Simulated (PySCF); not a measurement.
Mean harmonic wavenumber (cm⁻¹) of eight boron compounds: PBE-D3(BJ) beside B3LYP-D3(BJ), computed with PySCF for isolated molecules in the bases named; differences from unrounded values. The eight are the first of their class met in an unordered collection, after screening for sound electronic states; none was chosen by its value. Each level has its own optimised geometry.

```tsv
molecule	basis	B3LYP-D3(BJ)	PBE-D3(BJ)	difference
B(vinyl)(OH)2 (C₂H₅BO₂), SMILES C=CB(O)O	def2-SVP	1403	___	___
C3H6BFO, SMILES C=CCB(O)F	def2-SVP	1352	1317	-36
B(F)(SeH)2 (BFH2Se2), SMILES FB([SeH])[SeH]	def2-SVP	856	___	___
B(H)(Cl)2(MeCN) (C2H4BCl2N), SMILES CC#N.ClBCl (of its parts, which are bonded in the computed structure), neutral, multiplicity 1	def2-SVP	1155	1123	-32
C4H7B, SMILES C#CB(C)C	def2-SVP	1396	1359	-36
CH5BBrN, SMILES CB(N)Br	def2-SVP	1435	1400	-35
B(H)2(OH)(MeCN) (C2H6BNO), SMILES BO.CC#N (of its parts, which are bonded in the computed structure), neutral, multiplicity 1	def2-SVP	1345	1309	-36
B(Br)2(Me) (CH3BBr2), SMILES CB(Br)Br	def2-SVP	1219	___	___
```

Problem. Some entries are withheld; supply them. (An estimate is asked for; the answer gives what the named calculation found.)

Solution. 
- B(Br)2(Me) (CH3BBr2), SMILES CB(Br)Br, PBE-D3(BJ): 1189
- B(Br)2(Me) (CH3BBr2), SMILES CB(Br)Br, difference: -30
- B(vinyl)(OH)2 (C₂H₅BO₂), SMILES C=CB(O)O, PBE-D3(BJ): 1365
- B(vinyl)(OH)2 (C₂H₅BO₂), SMILES C=CB(O)O, difference: -38
- B(F)(SeH)2 (BFH2Se2), SMILES FB([SeH])[SeH], PBE-D3(BJ): 834
- B(F)(SeH)2 (BFH2Se2), SMILES FB([SeH])[SeH], difference: -22

PBE-D3(BJ) lies below B3LYP-D3(BJ) in 8 and above it in 0 of the eight; the mean signed difference is -33 and the largest -38 cm⁻¹.
